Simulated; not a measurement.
The numbers below are computed, except where a source is named.
Rn30+, 56 electrons, occupied as [Kr] 4d10 4f10.

Level of theory: Dirac Kohn-Sham, PBE, spin-unpolarised, spherical densities, finite nucleus; open shells are shared between the two j in proportion to 2j + 1; Fermi nuclear charge, rms radius 5.6915 fm (a radial shooting solver on a logarithmic mesh with Libxc functionals).

Energy parts (eV):
part                       energy
total                  -630679.60
kinetic                 748792.27
electron-nucleus      -1552626.08
Hartree                 183674.99
exchange-correlation    -10520.79

Orbitals (lengths in bohr, moments of r in powers of bohr; r(max) is where P^2 peaks):
orbital     occ.  eigenvalue (eV)      <r^2>       <r^4>      <r>    r(max)
1s1/2          2        -99328.57  0.0003154   2.787e-07  0.01505  0.009126
2s1/2          2        -18857.14   0.004696  0.00003905  0.06252   0.05365
2p1/2          2        -18191.17   0.003276  0.00002272  0.05101   0.03889
2p3/2          4        -15438.99   0.004449  0.00003885  0.06043   0.04707
3s1/2          2        -5334.387    0.03026    0.001386   0.1622    0.1509
3p1/2          2        -5030.734    0.02734    0.001188   0.1529    0.1402
3p3/2          4        -4405.380    0.03350    0.001753   0.1698    0.1565
3d3/2          4        -3910.225    0.02534    0.001128   0.1470    0.1210
3d5/2          6        -3779.052    0.02700    0.001265   0.1521    0.1254
4s1/2          2        -1941.793     0.1373     0.02677   0.3489    0.3343
4p1/2          2        -1806.837     0.1371     0.02724   0.3473    0.3305
4p3/2          4        -1639.481     0.1624     0.03791   0.3785    0.3612
4d3/2          4        -1420.348     0.1604     0.03881   0.3738    0.3485
4d5/2          6        -1387.827     0.1681     0.04244   0.3830    0.3573
4f5/2    4.28571        -1105.089     0.1540     0.03971   0.3653    0.3031
4f7/2    5.71429        -1096.466     0.1573     0.04127   0.3695    0.3067

The highest occupied level is 4f7/2 at -1096.5 eV. The electron density at the nucleus is 3.754e+06 e/bohr^3. Summed over all electrons, <r^2> = 4.955 bohr^2, which gives a Langevin (diamagnetic) susceptibility term of -3.92 x 10^-6 cm^3/mol.

The calculation behind this took 0.15 s of wall time on one thread (processor not recorded).
